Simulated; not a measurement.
All-electron atom: Np LXI in [Ar] 3d10 4s2 4p3.

All-electron calculation, Dirac Kohn-Sham, LB94 model potential, spin-unpolarised, spherical densities, finite nucleus; open shells fill j = l - 1/2 first; Fermi nuclear charge, rms radius 5.7436 fm. Program: a radial shooting solver on a logarithmic mesh with Libxc functionals.

Energy parts (eV):
kinetic: 885370.27
electron-nucleus: -1698003.90
Hartree: 118008.51
(The LB94 potential has no energy functional, so no total or exchange-correlation energy is given.)

Orbitals (lengths in bohr, moments of r in powers of bohr; <r^-3> diverges for s and p1/2; r(max) is where P^2 peaks):
\begin{tabular}{lrrrrrr}
orbital & occ. & eigenvalue (eV) & <r^-3> & <r^2> & r(max) & small-component weight \\ \hline
1s1/2 & 2 & -122712.8 & - & 0.0002535 & 0.007966 & 1.31e-01 \\
2s1/2 & 2 & -25936.79 & - & 0.003711 & 0.04769 & 3.10e-02 \\
2p1/2 & 2 & -25200.70 & - & 0.002544 & 0.03386 & 3.12e-02 \\
2p3/2 & 4 & -21119.56 & 37110 & 0.003696 & 0.04294 & 2.63e-02 \\
3s1/2 & 2 & -9086.456 & - & 0.02337 & 0.1337 & 1.10e-02 \\
3p1/2 & 2 & -8753.118 & - & 0.02086 & 0.1235 & 1.09e-02 \\
3p3/2 & 4 & -7776.773 & 9634 & 0.02641 & 0.1409 & 9.55e-03 \\
3d3/2 & 4 & -7254.824 & 1726 & 0.01962 & 0.1078 & 9.40e-03 \\
3d5/2 & 6 & -7054.293 & 1321 & 0.02107 & 0.1125 & 9.06e-03 \\
4s1/2 & 2 & -4442.993 & - & 0.09047 & 0.2813 & 5.02e-03 \\
4p1/2 & 2 & -4296.371 & - & 0.08754 & 0.2750 & 4.96e-03 \\
4p3/2 & 1 & -3957.533 & 3475 & 0.1037 & 0.3020 & 4.49e-03 \\
4d3/2 & 0 & -3735.912 & 628.2 & 0.09481 & 0.2833 & 4.35e-03 \\
4d5/2 & 0 & -3665.211 & 473.5 & 0.09910 & 0.2905 & 4.24e-03 \\
5s1/2 & 0 & -2642.139 & - & 0.2514 & 0.4933 & 2.88e-03 \\
\end{tabular}

The highest occupied level is 4p3/2 at -3957.5 eV. Summed over all electrons, <r^2> = 0.8865 bohr^2, which gives a Langevin (diamagnetic) susceptibility term of -0.702 x 10^-6 cm^3/mol. The density falls to 0.001 e/bohr^3 at r = 0.75 bohr.

The calculation behind this took 0.19 s of wall time on one thread (processor not recorded).
